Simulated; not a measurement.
Kinetic energies: the exact non-interacting value of the Kohn-Sham orbitals and orbital-free approximations, as 100 (|E| - |E exact|)/|E exact|, negative where the magnitude is too small. Species: Bk4+ [Rn] 5f7; Be2+ [He]; Ca [Ar] 4s2; Mn2+ [Ar] 3d5. Method: non-relativistic Kohn-Sham, PBE, spin-polarised, spherical densities, point nucleus; computed with a radial shooting solver on a logarithmic mesh with Libxc functionals. Every spin shell is full or empty, so the densities are truly spherical. Functionals are evaluated on that one density, not self-consistently.

| functional | Bk4+ | Be2+ | Ca | Mn2+ |
|---|---|---|---|---|
| exact (hartree) | 29096.0 | 13.5758 | 676.672 | 1149.01 |
| Thomas-Fermi | -4.32 | -9.43 | -6.94 | -6.62 |
| von Weizsacker | -66.82 | 0.00 | -43.34 | -47.23 |
| TF + vW | +28.86 | +90.57 | +49.72 | +46.15 |
| TF + vW/9 | -0.64 | +1.68 | -0.65 | -0.76 |
| TF + vW/5 | +2.31 | +10.57 | +4.39 | +3.94 |
| LC94 | +0.04 | +1.26 | +0.08 | -0.01 |
| APBEK | +0.06 | +1.15 | +0.20 | +0.09 |
| revAPBEK | +0.18 | +2.03 | +0.51 | +0.37 |
| Perdew 92 | -0.63 | +1.70 | -0.64 | -0.74 |
| Thakkar | -0.82 | +1.51 | -0.21 | -0.38 |
| Pearson | -0.77 | -3.26 | -1.41 | -1.33 |
| LKT | +14.82 | +61.13 | +27.92 | +25.50 |
| PG1 | +11.53 | +53.65 | +22.42 | +20.34 |
| DePristo-Kress | -0.19 | +1.67 | +0.01 | -0.08 |
| Ernzerhof | -0.45 | +5.30 | -0.13 | -0.30 |

Timing: 4 timed runs behind this needed 0.12 to 0.47 s of wall time each, on one thread (processor not recorded).
